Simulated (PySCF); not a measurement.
Finite-field polarisability of Rh²⁺ (rhodium, charge +2)

[Kr] 4d7, high-spin 4F determinant. Computed with PySCF 2.14 in def2-TZVPPD with the def2 core potential (28 electrons), with scalar relativity through the core potential. Frozen: 4s2 4p6. Energy changes in a uniform field (μhartree):

```
axis  F (au)        HF       MP2      CCSD   CCSD(T)
   x   0.006  -101.126  -103.595  -103.719  -104.187
   x   0.012  -404.612  -414.511  -415.012  -416.894
   y   0.006  -101.126  -103.595  -103.719  -104.187
   y   0.012  -404.612  -414.511  -415.012  -416.894
   z   0.006  -101.131  -103.602  -103.725  -104.194
   z   0.012  -404.703  -414.618  -415.117  -417.001
```

Q: Derive α along x at CCSD(T) from the two fields.

A: With ΔE = −αF²/2 − γF⁴/24, α = −(16 ΔE(F) − ΔE(2F))/(6F²) = 5.788 bohr³.

Q: And the mean polarisability at each level?

A: HF 5.618, MP2 5.755, CCSD 5.762, CCSD(T) 5.788 bohr³.
